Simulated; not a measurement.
Q: The mean radii <r> (bohr) of the occupied orbitals of an atom or ion are listed with their occupations. All-electron calculation, scalar-relativistic Kohn-Sham, r2SCAN, spin-polarised, spherical densities, finite nucleus; meta-GGA in the generalised Kohn-Sham scheme; Fermi nuclear charge, rms radius of each element as measured or else 0.836 A^(1/3) + 0.57 fm. Program: a radial shooting solver on a logarithmic mesh with Libxc functionals.

| orbital | occ. | <r> |
|---|---|---|
| 1s | 2 | 0.01480 |
| 2s | 2 | 0.06221 |
| 2p | 6 | 0.05719 |
| 3s | 2 | 0.1604 |
| 3p | 6 | 0.1634 |
| 3d | 10 | 0.1484 |
| 4s | 2 | 0.3501 |
| 4p | 6 | 0.3747 |
| 4d | 10 | 0.3911 |
| 4f | 14 | 0.3972 |
| 5s | 2 | 0.7515 |
| 5p | 6 | 0.8464 |
| 5d | 10 | 1.024 |
| 6p | 6 | 2.047 |

Name the element and its charge. Open shells, if any, are filled with parallel spins first.

A: Z = 87, francium, charge +3: Fr3+ in [Xe] 4f14 5d10 6p6. The 1s radius gives Z: for a bare nucleus <r> = (2 gamma + 1)/(2Z) with gamma = sqrt(1 - (Z/c)^2), 0.01463 bohr for Z = 87, and screening makes it slightly larger (0.01480 here). The occupations add up to 84, and the charge is Z minus that.

The run behind this took 0.27 s (wall time) on one thread (processor not recorded).
